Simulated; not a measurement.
Cu(acac)(C2Me2) (C9H13CuO2), relaxed as a singlet with RKS PBE-D4/def2-SVP, starting from the GFN2-xTB geometry. Force threshold 0.03 eV/Å.

Start:

```xyz
25

Cu    0.366   -0.048   -0.702
O     0.434    1.343    0.598
C    -0.235    1.213    1.663
C    -0.145    2.351    2.657
C    -1.051    0.137    2.015
C    -1.291   -1.015    1.264
C    -2.218   -2.043    1.875
O    -0.813   -1.295    0.127
H    -1.118    2.826    2.762
H     0.159    1.977    3.632
H     0.576    3.084    2.307
H    -1.550    0.201    2.971
H    -1.782   -2.436    2.790
H    -2.371   -2.858    1.172
H    -3.175   -1.589    2.121
C     0.974   -0.716   -2.447
C     0.613   -1.998   -3.050
C     1.480    0.396   -2.257
C     2.249    1.626   -2.439
H    -0.469   -2.097   -3.108
H     1.037   -2.060   -4.053
H     0.998   -2.817   -2.445
H     2.833    1.557   -3.357
H     2.920    1.781   -1.596
H     1.579    2.481   -2.502
```

```csv
step,energy (eV),largest force component (eV/Å),SCF passes
1,-58241.2803,1.694,23
2,-58241.4804,0.403,24
3,-58241.5027,0.166,25
4,-58241.5038,0.079,24
5,-58241.5047,0.034,24
6,-58241.5050,0.018,25
```

Force components are those of the run's own axes.

End:

Cartesian coordinates in Å:
```
Cu 0.3814 -0.0499 -0.7324
O 0.4133 1.3445 0.6265
C -0.2560 1.2324 1.7120
C -0.1458 2.3970 2.6809
C -1.0810 0.1396 2.0765
C -1.3190 -1.0288 1.3111
C -2.2399 -2.0872 1.8934
O -0.8242 -1.2917 0.1601
H -1.1237 2.9119 2.7835
H 0.1459 2.0507 3.6932
H 0.6025 3.1196 2.3078
H -1.5880 0.2052 3.0509
H -1.8043 -2.5177 2.8189
H -2.3879 -2.8961 1.1551
H -3.2230 -1.6541 2.1692
C 0.9764 -0.7298 -2.4746
C 0.6216 -2.0123 -3.1023
C 1.5017 0.4079 -2.2771
C 2.2888 1.6346 -2.4781
H -0.4783 -2.1252 -3.1856
H 1.0619 -2.0980 -4.1181
H 0.9829 -2.8654 -2.4923
H 2.8752 1.5860 -3.4197
H 2.9902 1.8015 -1.6356
H 1.6294 2.5255 -2.5232
```

By distances, no bond broke or formed. The bond that changes most is Cu1–O8, from 1.91 to 1.95 Å (atoms count from 1).

No frequencies were taken in this run, so the end may be a saddle point.

Hardware: 4 threads of AMD EPYC 9R45 on a shared host. Wall time 14 s.
